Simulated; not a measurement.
Reaction (cleavage of the Al–Al bond): `[CH3][Al]([CH3])[AlH][Cl]` + `OB(O)O` → `[CH3][Al]([CH3])[O]B(O)O` + `[AlH2][Cl]`

Calculated with an electronic-structure code (gas phase, PBE0-D4/def2-TZVP geometries, no zero-point term in ΔE). CCSD(T)/CBS adds triple-zeta CCSD(T) − MP2 to the extrapolated MP2 energy (def2 sets, frozen cores). This one scheme is used for every species. Functionals use def2-TZVPP. B3LYP here is the variant with VWN-RPA as its local correlation; programs differ in this. Each species was taken in one conformer, which may not be the lowest.

`[CH3][Al]([CH3])[AlH][Cl]`:

Cartesian coordinates in Å:
```
C -0.521 -1.739 0.686
Al -0.063 0.050 0.040
C -1.195 1.585 0.486
Al 2.066 0.371 -1.434
Cl 3.152 -1.393 -1.899
H -1.541 -2.008 0.388
H 0.154 -2.518 0.327
H -0.506 -1.761 1.783
H -1.650 2.001 -0.420
H -2.004 1.334 1.178
H -0.609 2.397 0.929
H 2.717 1.680 -2.065
```

`OB(O)O`:

```xyz
7

O     0.835    1.074    0.130
B     0.000    0.000    0.000
O    -1.353    0.187   -0.036
O     0.518   -1.261   -0.094
H     0.354    1.902    0.187
H    -1.831   -0.640   -0.130
H     1.477   -1.262   -0.057
```

`[CH3][Al]([CH3])[O]B(O)O`:

Z-matrix (Å, degrees):
```
C
Al 1 1.944
H 1 1.094 2 110.6
H 1 1.093 2 112.8 3 121.7
H 1 1.096 2 110.7 3 -118.3
C 2 1.945 1 126.4 3 -142.2
O 2 1.712 1 118.1 3 41.3
H 6 1.094 2 111.1 1 -129.6
H 6 1.095 2 110.6 1 112.5
H 6 1.093 2 112.8 1 -7.9
B 7 1.351 2 137.9 1 -41.7
O 11 1.374 7 122.3 2 164.3
O 11 1.374 7 119.8 2 -16.3
H 12 0.959 11 111.4 7 0.1
H 13 0.960 11 111.8 7 -179.6
```

`[AlH2][Cl]`:

Cartesian coordinates in Å:
```
Al -0.029 0.120 -0.103
Cl 0.352 -1.446 1.240
H 1.186 0.675 -0.937
H -1.509 0.650 -0.200
```

```json
{"level": "PBE-D4", "ΔE (kcal/mol)": "-30.2", "difference from CCSD(T)/CBS": "5.0"}
{"level": "r2SCAN-D4", "ΔE (kcal/mol)": "-35.8", "difference from CCSD(T)/CBS": "-0.6"}
{"level": "PBE0-D4", "ΔE (kcal/mol)": "-31.3", "difference from CCSD(T)/CBS": "3.9"}
{"level": "B3LYP-D4", "ΔE (kcal/mol)": "-36.4", "difference from CCSD(T)/CBS": "-1.2"}
{"level": "ωB97X-V", "ΔE (kcal/mol)": "-35.4", "difference from CCSD(T)/CBS": "-0.2"}
{"level": "ωB97M-V", "ΔE (kcal/mol)": "-37.6", "difference from CCSD(T)/CBS": "-2.4"}
{"level": "B2PLYP", "ΔE (kcal/mol)": "-36.8", "difference from CCSD(T)/CBS": "-1.6"}
{"level": "PBE", "ΔE (kcal/mol)": "-29.8", "difference from CCSD(T)/CBS": "5.4"}
{"level": "r2SCAN", "ΔE (kcal/mol)": "-35.6", "difference from CCSD(T)/CBS": "-0.4"}
{"level": "PBE0", "ΔE (kcal/mol)": "-31.0", "difference from CCSD(T)/CBS": "4.2"}
{"level": "B3LYP", "ΔE (kcal/mol)": "-35.8", "difference from CCSD(T)/CBS": "-0.6"}
{"level": "HF/def2-TZVPP", "ΔE (kcal/mol)": "-38.3", "difference from CCSD(T)/CBS": "-3.1"}
{"level": "MP2/def2-TZVPP", "ΔE (kcal/mol)": "-37.4", "difference from CCSD(T)/CBS": "-2.2"}
{"level": "SCS-MP2/def2-TZVPP", "ΔE (kcal/mol)": "-37.5", "difference from CCSD(T)/CBS": "-2.3"}
{"level": "CCSD/def2-TZVPP", "ΔE (kcal/mol)": "-35.5", "difference from CCSD(T)/CBS": "-0.3"}
{"level": "CCSD(T)/def2-TZVPP", "ΔE (kcal/mol)": "-35.1", "difference from CCSD(T)/CBS": "0.1"}
{"level": "HF/def2-QZVPP", "ΔE (kcal/mol)": "-38.7", "difference from CCSD(T)/CBS": "-3.5"}
{"level": "MP2/def2-QZVPP", "ΔE (kcal/mol)": "-37.7", "difference from CCSD(T)/CBS": "-2.5"}
{"level": "SCS-MP2/def2-QZVPP", "ΔE (kcal/mol)": "-37.7", "difference from CCSD(T)/CBS": "-2.5"}
{"level": "HF/CBS(def2)", "ΔE (kcal/mol)": "-38.7", "difference from CCSD(T)/CBS": "-3.5"}
{"level": "MP2/CBS(def2)", "ΔE (kcal/mol)": "-37.6", "difference from CCSD(T)/CBS": "-2.4"}
{"level": "CCSD/CBS(def2)", "ΔE (kcal/mol)": "-35.6", "difference from CCSD(T)/CBS": "-0.4"}
{"level": "CCSD(T)/CBS", "ΔE (kcal/mol)": "-35.2", "difference from CCSD(T)/CBS": "0"}
```

Largest T1 diagnostic among the species: 0.012.

In def2-TZVPP, CCSD(T) changes the Hartree–Fock value by +3.2 kcal/mol (the triples alone add +0.4 kcal/mol) and MP2 changes it by +0.8 kcal/mol. From PBE to PBE0 (25 % exact exchange), in def2-TZVPP and without D4, ΔE moves by −1.2 kcal/mol.

CCSD(T)/CBS has its own doubt, a few kJ/mol and more with outer-core shells, so smaller differences from it don't rank the levels.

Wall times of runs on species here (4 to 15 atoms): B97M-V/def2-TZVPP single point, 1.6 s on 4 threads; PBE-D4/def2-TZVPP single point (4 runs), 0.5 to 5.5 s each on 2 to 4 threads, plus one NVIDIA H100 GPU for one of the runs; r2SCAN-D4/def2-TZVPP single point (4 runs), 1.2 to 11 s each on 2 to 4 threads, plus one NVIDIA H100 GPU for one of the runs; wB97M-V/def2-TZVPP single point (4 runs), 1.8 to 26 s each on 2 to 4 threads, plus one NVIDIA H100 GPU for one of the runs; CCSD(T)/def2-QZVPP single point (2 runs), 4.3 to 11 s each on 2 to 4 threads, plus one NVIDIA H100 GPU for one of the runs; PBE0-D4/def2-TZVP relaxation (4 runs), 1.8 s to 2.4 min each on 2 to 4 threads, plus one NVIDIA H100 GPU for one of the runs. They ran on various AMD EPYC and Arm Neoverse processors. The hosts and some GPUs were shared, so the times are rough. The program was a development build.
